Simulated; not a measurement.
Consider the formal exchange of groups at a B–Si bond: `CB[SiH2]OC` + `F/C=C/Br` → `CB/C=C/Br` + `CO[SiH2]F`.

Computed with an electronic-structure code on PBE0-D4/def2-TZVP structures; ΔE is electronic, products minus reactants. CCSD(T)/CBS is the MP2 limit (def2-TZVPP, def2-QZVPP) plus CCSD(T) − MP2 in def2-TZVPP, frozen cores. Double bonds are as drawn, so ΔE can hold a change between cis and trans. Functionals use def2-TZVPP. For Br outer-core shells are correlated without core-valence functions, which leaves a few kJ/mol of doubt a bond. Scalar relativity is left out up to krypton. One conformer a species, not always the lowest.

```csv
level,ΔE (kcal/mol)
r2SCAN-D4,-70.3
PBE0-D4,-67.4
ωB97X-V,-68.1
ωB97M-V,-70.3
SCS-MP2/def2-TZVPP,-74.6
CCSD(T)/def2-TZVPP,-71.6
HF/CBS(def2),-74.3
MP2/CBS(def2),-77.3
```

(1) What does CCSD(T)/CBS give? (An estimate is asked.)

Largest T1 diagnostic among the species: 0.011.

Results:

(1) The calculation gave: -72.7 kcal/mol. The listed levels differ from it by 2.4, 5.3, 4.6, 2.4, -1.9, 1.1, -1.6, -4.6 kcal/mol.

From PBE to PBE0 (25 % exact exchange), in def2-TZVPP and without D4, ΔE moves by −2.0 kcal/mol.

CCSD(T)/CBS has its own doubt, a few kJ/mol and more with outer-core shells, so smaller differences from it don't rank the levels.

Wall times of runs on species here (6 to 14 atoms): PBE0-D4/def2-TZVPP single point (4 runs), 3.1 to 4.1 s each; B97M-V/def2-TZVPP single point (3 runs), 11 to 13 s each; PBE0-D4/def2-TZVP relaxation (4 runs), 24 to 48 s each; CCSD(T)/def2-TZVPP single point (4 runs), 81 s to 5.4 min each. They ran on 2 to 4 threads of Arm Neoverse V1 (where recorded). Some hosts were shared, and the program was a development build.
